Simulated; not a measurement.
Species: Ds. Configuration: [Rn] 5f13 6d9 7s2 (a chosen configuration; the ground configuration is not known).

Method: scalar-relativistic Kohn-Sham, r2SCAN, spin-polarised, spherical densities, finite nucleus; open shells are filled with parallel spins first (spin-orbit coupling, left out, can overturn this in heavy ions); meta-GGA in the generalised Kohn-Sham scheme; Fermi nuclear charge, rms radius 6.05 fm (estimated from 0.836 A^(1/3) + 0.57 fm); computed with a radial shooting solver on a logarithmic mesh with Libxc functionals.

Energy parts (eV):
part                       energy
total                 -1215753.90
kinetic                1584217.46
electron-nucleus      -3217189.95
Hartree                 435128.57
exchange-correlation    -17909.97

Orbitals (lengths in bohr, moments of r in powers of bohr; r(90%) holds 90 % of the orbital's charge):
| orbital | occ. | eigenvalue (eV) | r(90%) | <r^2> |
|---|---|---|---|---|
| 1s up | 1 | -183111.2 | 0.0193 | 0.0001500 |
| 1s down | 1 | -183111.2 | 0.0193 | 0.0001500 |
| 2s up | 1 | -36990.02 | 0.0674 | 0.002185 |
| 2s down | 1 | -36989.96 | 0.0674 | 0.002185 |
| 2p up | 3 | -28154.86 | 0.0700 | 0.002233 |
| 2p down | 3 | -28154.81 | 0.0700 | 0.002233 |
| 3s up | 1 | -9884.757 | 0.164 | 0.01417 |
| 3s down | 1 | -9884.389 | 0.164 | 0.01417 |
| 3p up | 3 | -7515.850 | 0.180 | 0.01679 |
| 3p down | 3 | -7515.431 | 0.180 | 0.01679 |
| 3d up | 5 | -6016.266 | 0.171 | 0.01432 |
| 3d down | 5 | -6015.913 | 0.171 | 0.01432 |
| 4s up | 1 | -2804.673 | 0.339 | 0.06340 |
| 4s down | 1 | -2804.468 | 0.339 | 0.06340 |
| 4p up | 3 | -2036.011 | 0.381 | 0.07934 |
| 4p down | 3 | -2035.903 | 0.381 | 0.07934 |
| 4d up | 5 | -1462.597 | 0.402 | 0.08569 |
| 4d down | 5 | -1462.439 | 0.402 | 0.08568 |
| 4f up | 7 | -922.9883 | 0.396 | 0.07803 |
| 4f down | 7 | -922.6530 | 0.396 | 0.07802 |
| 5s up | 1 | -716.7807 | 0.662 | 0.2481 |
| 5s down | 1 | -715.8170 | 0.662 | 0.2479 |
| 5p up | 3 | -464.1935 | 0.766 | 0.3291 |
| 5p down | 3 | -462.9791 | 0.766 | 0.3289 |
| 5d up | 5 | -256.5648 | 0.881 | 0.4236 |
| 5d down | 5 | -255.2731 | 0.881 | 0.4236 |
| 5f up | 7 | -64.8687 | 1.12 | 0.6405 |
| 5f down | 6 | -63.6090 | 1.12 | 0.6414 |
| 6s up | 1 | -125.9211 | 1.37 | 1.049 |
| 6s down | 1 | -124.8730 | 1.37 | 1.050 |
| 6p up | 3 | -58.4785 | 1.74 | 1.653 |
| 6p down | 3 | -57.4868 | 1.74 | 1.654 |
| 6d up | 5 | -8.1339 | 2.77 | 3.849 |
| 6d down | 4 | -7.3167 | 2.83 | 3.972 |
| 7s up | 1 | -9.1831 | 3.71 | 7.262 |
| 7s down | 1 | -8.6701 | 3.79 | 7.521 |

The highest occupied level is 6d down at -7.317 eV. Spin moment in Bohr magnetons: 2. The density falls to 0.001 e/bohr^3 at r = 4.37 bohr. The spin density at the nucleus is 21.57 e/bohr^3 (1s 0.10, 2s -6.45, 3s -28.02, 4s 43.84, 5s -74.31, 6s 16.08, 7s 70.33). The electron density at the nucleus is 3.361e+07 e/bohr^3 (large components only).

Time and hardware: the run behind this took 0.42 s on one thread (processor not recorded).
